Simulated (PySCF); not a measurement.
Several orderings of computed values.

All species are isolated and taken at one optimised geometry, non-relativistic unless stated; the electronic structure was computed with PySCF and density fitting.

Dipoles, sizes and rotational constants follow the conformer. The torsions of the flexible species, by atom-mapped SMILES:
- `[CH2:1]=[C:2]1[C:3]([CH3:4])[CH2:5][C@@H:6]1[CH2:7][OH:8]`: C5–C6–C7–O8 65°, H–O8–C7–C6 55°
- `[OH:1][C@H:2]1[CH:3]=[CH:4][O:5][C:6]1[F:7]`: H–O1–C2–C3 -165°
- `[CH2:1][CH2:2][C@@H:3]([CH3:4])/[CH:5]=[CH:6]\[CH:7]=[O:8]`: C1–C2–C3–C4 -58°, C2–C3–C5–C6 83°, C5–C6–C7–O8 -174°
- `[CH3:1][CH2:2][C@:3]12[CH:4][C@:5]([OH:6])([CH2:7]1)[CH2:8]2`: C1–C2–C3–C4 179°, H–O6–C5–C4 -40°
- `[CH2:1][C:2]1=[CH:3][C@:4]([CH3:5])([CH2:6][OH:7])[CH2:8]1`: C3–C4–C6–O7 -169°, H–O7–C6–C4 56°

Question: Rank by smallest rotational constant, highest first (GFN2-xTB).
A. `[H]/[C]=C1/CN=C1C#N` [radical]
B. `[CH2]C[C@@H](C)/C=C\C=O` [radical]
C. `C1[C@H](O)[C](F)OC=1` [radical]
D. `CC[C@]12[CH][C@](O)(C1)C2` [radical]
E. `C=C1[C](C)C[C@@H]1CO` [radical]

Answer: C (1.916 GHz), A (1.664 GHz), D (1.288 GHz), E (1.070 GHz), B (0.956 GHz).

By how much do the two ends of that ranking differ?

By 0.960 GHz, between `O[C@H]1C=CO[C]1F` [doublet state] and `[CH2]C[C@@H](C)/C=C\C=O` [doublet state].

Question: Rank by isotropic g value, lowest first (unrestricted B3LYP/pcH-1, mean-field spin–orbit at GFN2-xTB geometries).
A. `O[C@H]1C=CO[C]1F` [radical]
B. `[CH2]C1=C[C@](C)(CO)C1` [radical]
C. `CC[C@]12[CH][C@](O)(C1)C2` [radical]
D. `[H]/[C]=C1/CN=C1C#N` [radical]

Answer: D (2.00213), C (2.00242), B (2.00254), A (2.00327).

Give the two extremes of that set as shifts from the free-electron value 2.002319.

`[H]/[C]=C1/CN=C1C#N` [doublet state]: -190 ppm; `O[C@H]1C=CO[C]1F` [doublet state]: +950 ppm.

Cost: 6 timed runs behind this (inputs of 10 to 19 atoms) took 19 s to 1.7 min of wall time each (median 78 s), on one thread of various AMD EPYC, Arm Neoverse and Intel Xeon processors. The hosts were shared with other jobs.
